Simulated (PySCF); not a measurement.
An unknown is described by computed data only.

Formula: C5H9BO2.

- 1H NMR: chemical shifts (computed TMS as zero) by class: 5.71 (1 H), 5.45 (1 H), 5.32 (1 H), 4.21 (1 H), 4.08 (1 H), 4.03 (1 H), 3.97 (1 H), 2.53 (1 H), 2.01 (1 H) ppm [GIAO B3LYP/pcSseg-1]
- Triplet: lowest triplet excitation (Tamm–Dancoff): 4.39 eV [TDA B3LYP/def2-SVPD]
- Valence photoelectron: vertical ionisation energy: 9.54 eV [ΔSCF B3LYP/def2-SVPD]
- Polarisability: 79.2 au [B3LYP/def2-SVPD]
- Dipole: 2.24 D [B3LYP/def2-SVPD]
- Rotational structure: rotational constants A, B, C: 5.781, 1.160, 1.029 GHz [PBE0-D3(BJ)/def2-SVP]
- 13C NMR: chemical shifts (computed TMS as zero) by class: 142.4 (1 C), 126.8 (1 C), 81.2 (1 C), 73.3 (1 C), 47.7 (1 C) ppm [GIAO B3LYP/pcSseg-1]
- Couplings: largest of the computed one-bond spin–spin couplings (means over like bonds): 11B–1H +191.3, 13C–1H +169.2, 13C–1H +164.9, 13C–1H +157.5, 13C–1H +156.9, 13C–1H +154.4, 13C–1H +151.7, 13C–1H +136.8 Hz [B3LYP/pcJ-1, spin–dipole term left out for some pairs]

Gas-phase values; electronic properties from PySCF, density fitting. Levels stand in brackets. One conformer (not necessarily the lowest) at the PBE0-D3(BJ)/def2-SVP geometry, without solvent, vibrations or thermal averaging. Each NMR value is the plain mean over a class of atoms that symmetry, rotation or inversion makes alike.

Problem. Give a SMILES that accounts for the data.

Solution. Numbering: `[CH2:1]=[CH:2][CH2:3][C@@H:4]1[CH2:5][O:6][BH:7][O:8]1`. 5 carbons fall into 5 classes; from least to most shielded: alkene CH carbon [C2] (142.4 ppm), terminal =CH2 carbon [C1] (126.8 ppm), ring sp3 carbon bound to oxygen [C4] (81.2 ppm), ring sp3 carbon bound to oxygen [C5] (73.3 ppm), allylic carbon [C3] (47.7 ppm). Hydrogen classes from least to most shielded: 1 H on an alkene CH carbon, C2 (5.71 ppm), 1 H on a terminal =CH2 carbon, C1 (5.45 ppm), 1 H on a terminal =CH2 carbon, C1 (5.32 ppm), 1 H on an sp3 carbon bound to oxygen, C5 (4.21 ppm), 1 H on an sp3 carbon bound to oxygen, C4 (4.08 ppm), 1 H on a three-coordinate boron, B7 (4.03 ppm), 1 H on an sp3 carbon bound to oxygen, C5 (3.97 ppm), 1 H on an allylic carbon, C3 (2.53 ppm), 1 H on an allylic carbon, C3 (2.01 ppm). The couplings run between: +191.3 Hz, three-coordinate boron [B7] and its hydrogen; +169.2 Hz, terminal =CH2 carbon [C1] and its hydrogen; +164.9 Hz, terminal =CH2 carbon [C1] and its hydrogen; +157.5 Hz, alkene CH carbon [C2] and its hydrogen; +156.9 Hz, sp3 carbon bound to oxygen [C4] and its hydrogen; +154.4 Hz, sp3 carbon bound to oxygen [C5] and its hydrogen; +151.7 Hz, sp3 carbon bound to oxygen [C5] and its hydrogen; +136.8 Hz, allylic carbon [C3] and its hydrogen. The first electron is taken from the HOMO, whose largest Löwdin shares are 0.31 on the terminal =CH2 carbon, 0.28 on the alkene CH carbon, 0.08 on the allylic carbon and 0.07 on a boron-bound oxygen. The optimised geometry has point group C1 and is an asymmetric top. Structure: `C=CC[C@@H]1COBO1`. Computed isomers that give other values at the same levels: `OB(O)[C@@H]1C[C@@H]2C[C@@H]21` (13C chemical shifts (computed TMS as zero) by class: 26.5 (1 C), 22.8 (1 C), 15.3 (1 C), 13.9 (1 C), 13.5 (1 C) ppm); `C=C(C)C(=C)B(O)O` (13C chemical shifts (computed TMS as zero) by class: 156.8 (1 C), 150.5 (1 C), 129.8 (1 C), 127.3 (1 C), 22.6 (1 C) ppm); `C1COB(C2CC2)O1` (13C chemical shifts (computed TMS as zero) by class: 69.5 (2 C), 6.2 (2 C), -6.8 (1 C) ppm). The assignments are read from this structure; whether some other isomer fits the data as well wasn't checked. The mirror image fits equally.

The values belong to the conformer `[CH2:1]=[CH:2][CH2:3][C@@H:4]1[CH2:5][O:6][BH:7][O:8]1`: C1–C2–C3–C4 -113°, C2–C3–C4–C5 -67°.

Wall time of the runs with 17 atoms in the input: B3LYP/pcSseg-1 NMR shielding (4 runs), 25 to 43 s each; PBE0-D3(BJ)/def2-SVP geometry optimisation, 2.4 min; B3LYP/pcJ-1 indirect spin-spin coupling, 2.7 min; TDDFT B3LYP/def2-SVPD, 4.6 min. They ran on one thread of Arm Neoverse N1 or Arm Neoverse V1. Each time covers all that its run computed. The hosts were shared, so the times are rough.
